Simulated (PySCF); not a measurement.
A species of formula C2H9FN2Si2 has this rotational fingerprint, computed with PBE0/def2-SVPD in PySCF (dipole) on a GFN2-xTB geometry, gas phase:

- Rotational constants: A = 3394, B = 1068, C = 991.9 MHz
- Dipole components: |μa| = 0.94 D, |μb| = 0.64 D, |μc| = 0.29 D
- Inertial defect: -112.54 u·Å²
- κ: -0.94

Question: Which candidate fits, each taken in the one conformer that was computed?
A. `[NH2:1][Si@@H:2]1[CH2:3][C@H:4]([F:5])[SiH2:6][NH:7]1` with H–N1–Si2–C3 178° and 38°, N1–Si2–C3–C4 -91°, Si2–C3–C4–F5 79°, C3–C4–Si6–N7 27°, C4–Si6–N7–Si2 -5°
B. `[NH2:1][Si@@H:2]1[CH2:3][C@@H:4]([F:5])[SiH2:6][NH:7]1` with H–N1–Si2–C3 -60° and 165°, N1–Si2–C3–C4 -143°, Si2–C3–C4–F5 -82°, C3–C4–Si6–N7 -25°, C4–Si6–N7–Si2 4°
C. `[CH3:1][N:2]1[CH2:3][Si@@:4]([NH2:5])([F:6])[SiH2:7]1` with C3–Si4–N5–H 94° and -51°
D. `[CH2:1]=[N:2][NH:3][Si@@H:4]([F:5])[SiH2:6][CH3:7]` with C1–N2–N3–Si4 -172°, N2–N3–Si4–F5 -157°, N3–Si4–Si6–C7 63°
E. `[NH2:1][Si@@:2]1([CH2:3][F:4])[CH2:5][SiH2:6][NH:7]1` with H–N1–Si2–C3 -179° and -37°, N1–Si2–C3–F4 47°
F. `[CH3:1][N:2]1[CH2:3][Si@H:4]([F:5])[NH:6][SiH2:7]1` with C1–N2–C3–Si4 179°, N2–C3–Si4–F5 127°, C3–Si4–N6–Si7 -4°, Si4–N6–Si7–N2 -2°

Answer: E. It is N[Si@@]1(CF)C[SiH2]N1, a near-prolate asymmetric top, point group C1. The candidates at the same level (rigid rotor, commonest isotopes):

```json
{"SMILES": "N[Si@@H]1C[C@@H](F)[SiH2]N1", "A (MHz)": "2835", "B (MHz)": "1408", "C (MHz)": "1103", "μa (D)": "2.34", "μb (D)": "0.70", "μc (D)": "0.82", "Δ (u·Å²)": "-79.15", "point group": "C1", "rotor": "asymmetric top"}
{"SMILES": "CN1C[Si@@](N)(F)[SiH2]1", "A (MHz)": "3093", "B (MHz)": "1157", "C (MHz)": "1077", "μa (D)": "0.66", "μb (D)": "0.64", "μc (D)": "2.06", "Δ (u·Å²)": "-130.80", "point group": "C1", "rotor": "near-prolate asymmetric top"}
{"SMILES": "CN1C[Si@H](F)N[SiH2]1", "A (MHz)": "3131", "B (MHz)": "1343", "C (MHz)": "1034", "μa (D)": "1.44", "μb (D)": "0.19", "μc (D)": "0.81", "Δ (u·Å²)": "-48.81", "point group": "C1", "rotor": "asymmetric top"}
{"SMILES": "N[Si@@]1(CF)C[SiH2]N1", "A (MHz)": "3394", "B (MHz)": "1068", "C (MHz)": "991.9", "μa (D)": "0.94", "μb (D)": "0.64", "μc (D)": "0.29", "Δ (u·Å²)": "-112.54", "point group": "C1", "rotor": "near-prolate asymmetric top"}
{"SMILES": "N[Si@@H]1C[C@H](F)[SiH2]N1", "A (MHz)": "2445", "B (MHz)": "1603", "C (MHz)": "1253", "μa (D)": "0.25", "μb (D)": "1.36", "μc (D)": "0.10", "Δ (u·Å²)": "-118.51", "point group": "C1", "rotor": "asymmetric top"}
{"SMILES": "C=NN[Si@@H](F)[SiH2]C", "A (MHz)": "1760", "B (MHz)": "1422", "C (MHz)": "847.1", "μa (D)": "1.26", "μb (D)": "1.16", "μc (D)": "0.54", "Δ (u·Å²)": "-46.02", "point group": "C1", "rotor": "asymmetric top"}
```

`CN1C[Si@@](N)(F)[SiH2]1` has A 9 % too low; `N[Si@@H]1C[C@H](F)[SiH2]N1` has B 50 % too high; `CN1C[Si@H](F)N[SiH2]1` has B 26 % too high; `C=NN[Si@@H](F)[SiH2]C` has A 48 % too low; `N[Si@@H]1C[C@@H](F)[SiH2]N1` has B 32 % too high. No structure here is proved a minimum.

Cost: 6 timed runs behind this (TDDFT PBE0/def2-SVPD; inputs of 16 atoms) took 73 to 94 s of wall time each (median 77 s), on one thread of Arm Neoverse N1. The hosts were shared with other jobs, which can slow a run.
